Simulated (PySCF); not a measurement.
Compound: CrMe2, C2H6Cr (quintet state).
Structure used (PBE0-D3(BJ)/def2-SVP), in Å, numbered top down from 1:
```
atom  x, y, z in Å
Cr1    1.001   -0.528   -0.003
C2     0.022   -0.019    1.701
H3    -0.154    1.070    1.739
H4     0.641   -0.306    2.574
H5    -0.949   -0.538    1.769
C6     0.024   -0.007   -1.705
H7    -0.965   -0.491   -1.758
H8     0.624   -0.336   -2.576
H9    -0.111    1.086   -1.765
```

Identity: CrMe2, `[CH3][Cr][CH3]` [quintet].

Method used: PySCF, UKS PBE0, IGLO-III on C, def2-TZVP with uncontracted s and p shells and three added tight s functions on Cr, pcH-1 on H, non-relativistic, mean-field spin-orbit, GIAO. Isolated species at its PBE0-D3(BJ)/def2-SVP geometry, gas phase. No stability test was run, so a lower SCF solution isn't excluded.

**Question.** Break the g tensor into its mass correction, gauge correction and orbital-Zeeman/spin–orbit terms.

**Answer.** 
```json
{"Δg (ppt)": "relativistic mass correction", "1": "-0.54", "2": "-0.54", "3": "-0.54"}
{"Δg (ppt)": "gauge correction", "1": "0.02", "2": "0.04", "3": "0.05"}
{"Δg (ppt)": "orbital Zeeman/spin–orbit", "1": "-12.73", "2": "-4.46", "3": "-3.12"}
{"Δg (ppt)": "total", "1": "-13.24", "2": "-4.95", "3": "-3.61"}
```

So g = 1.98908, 1.99737, 1.99871 and g_iso = 1.99505; the tensor is close to axial: the two nearest values differ by 14 % of g3 − g1.  With S = 2 there is also a zero-field splitting, D = -1.10 cm⁻¹, to set against the quantum of 0.317 cm⁻¹ at 9.5 GHz. D holds a second-order spin–orbit term with van Wüllen's prefactor; DFT values of D for metal centres are rough and can miss the sign.

**Question.** At 94.174 GHz, how far is the centre of the isotropic spectrum from where a free electron (g = 2.002319) resonates, zero-field splitting left aside?

**Answer.** B = hν/(g μB) with μB/h = 13.99624 MHz/mT gives 3360.36 mT for the free electron and 3372.60 mT at g_iso, 12.24 mT higher.

**Question.** What effective moment and Curie constant follow for a powder at temperatures where kT is far above the zero-field splitting?

**Answer.** With the mean of g² = 3.9803 and S(S+1) = 6.00: μ_eff = √(⟨g²⟩S(S+1)) = 4.887 μB and χT = 0.12505·⟨g²⟩·S(S+1) = 2.986 cm³ K/mol (cgs; spin-Hamiltonian part alone).

**Question.** Average each term over the three axes. Which is largest in size?

**Answer.** The orbital-Zeeman/spin–orbit term -6.77, the mass correction -0.54 and the gauge correction 0.04 ppt, for a total of -7.27 ppt. The orbital-Zeeman/spin–orbit term is the largest in size. The mass correction is the same along every axis, so the anisotropy comes from the other two: their spans along these axes are 0.03 (gauge) and 9.61 ppt (orbital Zeeman/spin–orbit).

The largest Mulliken spin populations are on Cr1 (+4.43), C2 (-0.26) and C6 (-0.26). Cr1 is the only atom above +0.15.

The HOMO–LUMO gaps are 4.45 eV among the α and 5.81 eV among the β orbitals.

The PySCF run behind this (9 atoms in its input) took 83 s of wall time on one thread of Intel Xeon Platinum 8488C, with a peak memory of 0.77 GiB. The host was shared with other jobs.
